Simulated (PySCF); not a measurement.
## C₆ coefficients of unlike pairs at wB97X-V

Calculated with PySCF 2.14 from the dipole response of each species, C₆(A,B) = (3/π) ∫ α_A(iu) α_B(iu) du, in atomic units, from isotropic polarisabilities. For ions this is the dispersion term alone; charge-induced terms of lower order in 1/R come first.

```csv
species,configuration,basis,relativity,α (bohr³),C₆ (like pair)
Li⁺,1s2 (1S),aug-cc-pCVQZ-DK (9s8p6d4f2g),spin-free X2C,0.2032,0.08375
B,[He] 2s2 2p1 (2P),aug-cc-pVQZ (6s5p4d3f2g),none,21.99,107.0
At,[Xe] 4f14 5d10 6s2 6p5 (2P),def2-TZVPPD with the def2 core potential (60 electrons) (7s6p4d2f),core potential,39.30,482.6
Br,[Ar] 3d10 4s2 4p5 (2P),aug-cc-pVQZ-DK (8s7p5d3f2g),spin-free X2C,21.11,169.4
```

Task: Estimate C₆ for At with Li⁺.

Result: The integral gives 4.736. The combination rule 2 C_A C_B / (C_A α_B/α_A + C_B α_A/α_B) gives 4.324 and the geometric mean 6.358.

No spin-orbit coupling is included.

The other pairs:

```json
{"pair": "B, Li⁺", "C₆": "1.873"}
{"pair": "Br, At", "C₆": "285.0"}
{"pair": "Br, Li⁺", "C₆": "2.868"}
{"pair": "At, B", "C₆": "223.2"}
{"pair": "Br, B", "C₆": "130.2"}
```
